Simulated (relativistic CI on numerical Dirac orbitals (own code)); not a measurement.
## Forbidden transitions in Es50+

These numbers are calculated, not measured: Dirac-Coulomb-Breit CI, orbitals from a KLI potential per configuration, model QED, unscaled Slater integrals (own radial code, finite nucleus).

CI space (outside the closed core [Ar] 3d10): 4s2 4p6 4d10 4f3, 4s2 4p6 4d9 4f4, 4s2 4p6 4d10 4f2 5s, 4s2 4p5 4d10 4f4, 4s2 4p6 4d10 4f2 5p, 4s2 4p6 4d10 4f 5s2, 4s2 4p4 4d10 4f5, 4s 4p6 4d10 4f4, 4s2 4p6 4d9 4f3 5s, 4s2 4p6 4d10 4f 5s 5p, 4s2 4p6 4d10 4f2 5d, 4s2 4p6 4d9 4f2 5s2, 4s2 4p6 4d10 4f 5p2, 4s2 4p6 4d10 4f 5s 5d, 4s2 4p6 4d10 4f2 5f, 4s2 4p6 4d9 4f3 5p, 4p6 4d10 4f5, 4s2 4p6 4d10 4f 5p 5d, 4s2 4p6 4d10 4f2 5g, 4s2 4p6 4d10 4f2 6s, 4s2 4p5 4d10 4f3 5s, 4s2 4p6 4d10 4f 5d2, 4s2 4p5 4d10 4f2 5s2, 4s2 4p6 4d10 4f2 6p, 4s2 4p6 4d10 4f2 6d, 4s2 4p6 4d10 4f2 6g, 4s 4p6 4d10 4f2 5s2, 4s2 4p6 4d10 4f2 7s, 4p6 4d10 4f4 5s. Levels of other configurations are missing.

```
λ vac (nm)                           Lower                           Upper  Type   A (s⁻¹)        gf  Branching (%)
    42.030   4s2 4p6 4d10 4f3 4I°_11/2 [4]  4s2 4p6 4d10 4f3 2H°_11/2 [21]    M1  2.32e+04  7.36e-06           23.2
    42.446   4s2 4p6 4d10 4f3 2K°_13/2 [6]  4s2 4p6 4d10 4f3 2I°_13/2 [28]    M1  2.39e+04  9.02e-06           40.7
    43.583   4s2 4p6 4d10 4f3 4D°_5/2 [13]   4s2 4p6 4d10 4f3 2F°_7/2 [32]    M1  7.37e+04  1.68e-05           69.9
    47.404  4s2 4p6 4d10 4f3 2L°_15/2 [10]  4s2 4p6 4d10 4f3 2L°_17/2 [29]    M1  5.20e+04  3.15e-05           96.9
    49.360   4s2 4p6 4d10 4f3 4D°_5/2 [13]   4s2 4p6 4d10 4f3 2F°_5/2 [31]    M1  9.16e+04  2.01e-05           38.5
    49.591    4s2 4p6 4d10 4f3 2G°_9/2 [5]  4s2 4p6 4d10 4f3 2H°_11/2 [21]    M1  6.37e+04  2.82e-05           63.9
    50.272    4s2 4p6 4d10 4f3 4I°_9/2 [1]    4s2 4p6 4d10 4f3 2G°_9/2 [5]    M1  8.01e+04  3.04e-05           99.5
    52.000   4s2 4p6 4d10 4f3 4I°_11/2 [4]  4s2 4p6 4d10 4f3 4I°_13/2 [17]    M1  1.89e+05  1.07e-04           91.4
    52.333    4s2 4p6 4d10 4f3 2G°_9/2 [5]   4s2 4p6 4d10 4f3 2H°_9/2 [18]    M1  1.15e+05  4.71e-05           65.3
    54.167    4s2 4p6 4d10 4f3 4S°_3/2 [8]   4s2 4p6 4d10 4f3 4S°_3/2 [23]    M1  1.29e+05  2.27e-05           80.6
    56.498   4s2 4p6 4d10 4f3 4G°_7/2 [11]   4s2 4p6 4d10 4f3 4G°_9/2 [25]    M1  1.02e+05  4.88e-05           70.7
    56.766   4s2 4p6 4d10 4f3 2K°_13/2 [6]  4s2 4p6 4d10 4f3 4I°_15/2 [20]    M1  5.19e+04  4.01e-05           55.6
    58.508    4s2 4p6 4d10 4f3 4F°_5/2 [7]   4s2 4p6 4d10 4f3 4F°_7/2 [19]    M1  8.37e+04  3.44e-05           70.1
    59.396    4s2 4p6 4d10 4f3 4G°_5/2 [3]   4s2 4p6 4d10 4f3 4D°_5/2 [13]    M1  4.62e+04  1.47e-05           56.2
    59.769  4s2 4p6 4d10 4f3 2I°_11/2 [15]  4s2 4p6 4d10 4f3 4G°_11/2 [26]    M1  5.38e+04  3.46e-05           63.3
    61.485    4s2 4p6 4d10 4f3 4I°_9/2 [1]   4s2 4p6 4d10 4f3 4I°_11/2 [4]    M1  1.27e+05  8.67e-05          100.0
    63.131    4s2 4p6 4d10 4f3 2D°_3/2 [2]    4s2 4p6 4d10 4f3 4S°_3/2 [8]    M1  6.01e+04  1.44e-05           95.1
    64.235    4s2 4p6 4d10 4f3 2D°_3/2 [2]    4s2 4p6 4d10 4f3 4F°_5/2 [7]    M1  6.24e+04  2.32e-05           92.3
    68.400    4s2 4p6 4d10 4f3 4G°_5/2 [3]   4s2 4p6 4d10 4f3 4G°_7/2 [11]    M1  7.95e+04  4.46e-05           96.7
    69.623  4s2 4p6 4d10 4f3 2L°_15/2 [10]  4s2 4p6 4d10 4f3 4I°_15/2 [20]    M1  4.09e+04  4.75e-05           43.8
```

Terms are leading LS components. Brackets give the number of a level in order of energy, since labels repeat. The list gives strong lines, with weight on those to low levels, among the lowest 400 of 9933 levels, so that lines to higher ones, which can be the strongest, are missing. Levels whose partners in the same complex of configurations lie outside the list can be far off, and so can their lines. Rates are taken at the computed energies, electric ones in the length gauge.

At this charge energies of transitions that change n are usually good to better than 1 %, and those within a shell (Δn = 0) to a few per cent.

LS names give the leading component of a level, which can be under half, so a name can repeat, a term be missing and a line seem to break the LS rules.

Timing: the calculation behind this took 24 s (wall time) on one thread (processor not recorded).
